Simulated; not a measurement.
Basis sets compared for W(C5H4Me)2F2 (C₁₂H₁₄F₂W). Charge 0, multiplicity 1. Geometry PBE0-D4/def2-SVP. The program on 6 threads of Intel Xeon 6975P-C on a shared host; times are rough, and most runs start from earlier orbitals.

Cartesian coordinates in Å:
```
W -0.1204 0.0443 -0.4094
C 0.3715 2.2633 0.4792
C -0.3630 2.8609 1.6249
C 1.4847 1.3736 0.5685
C 1.8487 1.0109 -0.7771
C 0.8950 1.5849 -1.6908
C 0.0033 2.3520 -0.8772
H -0.9087 3.7628 1.3167
H 0.3272 3.1209 2.4398
H -1.0900 2.1214 1.9999
H 2.0387 1.1443 1.4769
H 2.7661 0.5061 -1.0598
H 0.9313 1.5819 -2.7777
H -0.8951 2.8510 -1.2373
C -0.5917 -2.2508 0.2759
C -1.5231 -2.5937 1.3823
C -0.9444 -2.0612 -1.0745
C 0.1955 -1.6582 -1.8393
C 1.2867 -1.6068 -0.9012
C 0.7862 -1.9060 0.4159
H -1.0051 -3.1599 2.1696
H -2.3723 -3.1861 1.0143
H -1.9094 -1.6565 1.8179
H -1.9631 -2.1139 -1.4554
H 0.2461 -1.5760 -2.9225
H 2.3344 -1.4984 -1.1602
H 1.3721 -2.0023 1.3281
F -1.3489 0.2360 1.1330
F -1.8523 0.4553 -1.2606
```

In the def2 sets W takes a core potential; there is no spin–orbit coupling.

```tsv
level	functions	energy (Eh)	HOMO (eV)	LUMO (eV)	wall time
PBE-D4/def2-SVP	298	-731.3919	-3.80	-1.47	3.1 s
PBE0-D4/def2-SVP	298	-731.3909	-4.91	-0.56	6 s
```

Q: Estimate the rows for PBE-D4/def2-TZVP, PBE0-D4/def2-TZVP (with forces).

A: 
```
                          level  functions  energy (Eh)  HOMO (eV)  LUMO (eV)  wall time
               PBE-D4/def2-TZVP        558    -732.1397      -3.80      -1.51        7 s
PBE0-D4/def2-TZVP (with forces)        558    -732.1355      -4.84      -0.56       26 s
```
